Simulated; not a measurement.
Species: the radon ion Rn+. Configuration: [Hg] 6p5. Method: Dirac Kohn-Sham, exchange-only PBE, spin-unpolarised, spherical densities, point nucleus; open shells fill j = l - 1/2 first; computed with a radial shooting solver on a logarithmic mesh with Libxc functionals.

Unscreened Slater integrals over Kohn-Sham orbitals (eV). Large and small components are both included.

integral,value
"F0(6p3/2,6p3/2)",9.9113
"F2(6p3/2,6p3/2)",5.3458
"F0(6p3/2,6p1/2)",10.525
"G2(6p3/2,6p1/2)",5.4508
"F0(6p3/2,6s1/2)",11.160
"G1(6p3/2,6s1/2)",6.4724
"F0(6p3/2,5d5/2)",12.314
"F2(6p3/2,5d5/2)",3.7458
"G1(6p3/2,5d5/2)",1.1985
"G3(6p3/2,5d5/2)",1.0856
"F0(6p1/2,6p1/2)",11.311
"F0(6p1/2,6s1/2)",12.155
"G1(6p1/2,6s1/2)",8.1463
"F0(6p1/2,5d5/2)",13.800
"G3(6p1/2,5d5/2)",1.7223
"F0(6s1/2,6s1/2)",13.272
"F0(6s1/2,5d5/2)",15.692
"G2(6s1/2,5d5/2)",3.0841
"F0(5d5/2,5d5/2)",22.439
"F2(5d5/2,5d5/2)",11.831
"F4(5d5/2,5d5/2)",7.9775

Time and hardware: the calculation behind this took 0.22 s on one thread (processor not recorded).
